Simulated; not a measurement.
Os IV, configuration [Kr] 4d10 4f14 5p6 5d5 6p2 (not the ground configuration). Method: Dirac Kohn-Sham, OLYP, spin-unpolarised, spherical densities, finite nucleus; open shells fill j = l - 1/2 first; Fermi nuclear charge, rms radius 5.4126 fm; computed with a radial shooting solver on a logarithmic mesh with Libxc functionals.

Spin-orbit splittings of the eigenvalues, e(l+1/2) - e(l-1/2), with zeta = 2 splitting/(2l+1) and mean radii in bohr:

2p: occ. 6; splitting (eV) 1531; zeta (eV) 1021; <r> j=l-1/2 0.06130; <r> j=l+1/2 0.06949
3p: occ. 6; splitting (eV) 334.0; zeta (eV) 222.7; <r> j=l-1/2 0.1834; <r> j=l+1/2 0.1985
3d: occ. 10; splitting (eV) 72.47; zeta (eV) 28.99; <r> j=l-1/2 0.1733; <r> j=l+1/2 0.1780
4p: occ. 6; splitting (eV) 78.58; zeta (eV) 52.39; <r> j=l-1/2 0.4354; <r> j=l+1/2 0.4689
4d: occ. 10; splitting (eV) 14.60; zeta (eV) 5.839; <r> j=l-1/2 0.4815; <r> j=l+1/2 0.4927
4f: occ. 14; splitting (eV) 2.861; zeta (eV) 0.8173; <r> j=l-1/2 0.5444; <r> j=l+1/2 0.5519
5p: occ. 6; splitting (eV) 13.41; zeta (eV) 8.942; <r> j=l-1/2 1.064; <r> j=l+1/2 1.149
5d: occ. 5; splitting (eV) 1.622; zeta (eV) 0.6487; <r> j=l-1/2 1.445; <r> j=l+1/2 1.481
6p: occ. 2; splitting (eV) 2.139; zeta (eV) 1.426; <r> j=l-1/2 2.635; <r> j=l+1/2 2.831

Cost: the calculation behind this took 0.22 s on one thread (processor not recorded).
